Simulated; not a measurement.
Consider the substitution at a C–C bond: `NCC([SiH3])S` + `FCS` → `NCSCF` + `[SiH3]CS`.

Isolated molecules relaxed with PBE0-D4/def2-TZVP; ΔE leaves out vibrations. CCSD(T)/CBS adds triple-zeta CCSD(T) − MP2 to the extrapolated MP2 energy (def2 sets, frozen cores). DFT in def2-TZVPP. B3LYP here is the variant with VWN-RPA as its local correlation; programs differ in this. Each species was taken in one conformer, which may not be the lowest.

```json
{"level": "B3LYP-D4", "ΔE (kcal/mol)": "3.2", "difference from CCSD(T)/CBS": "-0.6"}
{"level": "PBE", "ΔE (kcal/mol)": "1.7", "difference from CCSD(T)/CBS": "-2.1"}
{"level": "PBE0", "ΔE (kcal/mol)": "2.3", "difference from CCSD(T)/CBS": "-1.5"}
{"level": "B3LYP", "ΔE (kcal/mol)": "1.2", "difference from CCSD(T)/CBS": "-2.6"}
{"level": "HF/def2-TZVPP", "ΔE (kcal/mol)": "1.6", "difference from CCSD(T)/CBS": "-2.2"}
{"level": "CCSD(T)/def2-TZVPP", "ΔE (kcal/mol)": "4.6", "difference from CCSD(T)/CBS": "0.8"}
{"level": "MP2/def2-QZVPP", "ΔE (kcal/mol)": "4.2", "difference from CCSD(T)/CBS": "0.4"}
{"level": "SCS-MP2/def2-QZVPP", "ΔE (kcal/mol)": "3.6", "difference from CCSD(T)/CBS": "-0.2"}
{"level": "MP2/CBS(def2)", "ΔE (kcal/mol)": "3.9", "difference from CCSD(T)/CBS": "0.1"}
{"level": "CCSD/CBS(def2)", "ΔE (kcal/mol)": "3.5", "difference from CCSD(T)/CBS": "-0.3"}
{"level": "CCSD(T)/CBS", "ΔE (kcal/mol)": "3.8", "difference from CCSD(T)/CBS": "0"}
```

Largest T1 diagnostic among the species: 0.011.

The D4 term adds +2.0 kcal/mol with B3LYP and +1.1 kcal/mol with PBE0; it sums over pairs of atoms, weighted by their polarisabilities, and B3LYP, whose exchange is more repulsive, gets the larger term. In def2-TZVPP, CCSD(T) changes the Hartree–Fock value by +2.9 kcal/mol (the triples alone add +0.3 kcal/mol) and MP2 changes it by +3.1 kcal/mol.

CCSD(T)/CBS has its own doubt, a few kJ/mol and more with outer-core shells, so smaller differences from it don't rank the levels.

Wall times of runs on species here (6 to 14 atoms): PBE0-D4/def2-TZVPP single point (4 runs), 1.4 to 4.5 s each; B3LYP-D4/def2-TZVPP single point (4 runs), 1.9 to 5.5 s each; MP2/def2-QZVPP single point (4 runs), 7 to 44 s each; PBE0-D4/def2-TZVP relaxation (4 runs), 13 to 62 s each; CCSD(T)/def2-TZVPP single point (4 runs), 14 s to 7.1 min each; PBE0-D4/def2-TZVP vibrational analysis (3 runs), 38 s to 4.2 min each. They ran on 2 to 4 threads of various Arm Neoverse and Intel Xeon processors. The hosts were shared with other jobs. The program was a development build.
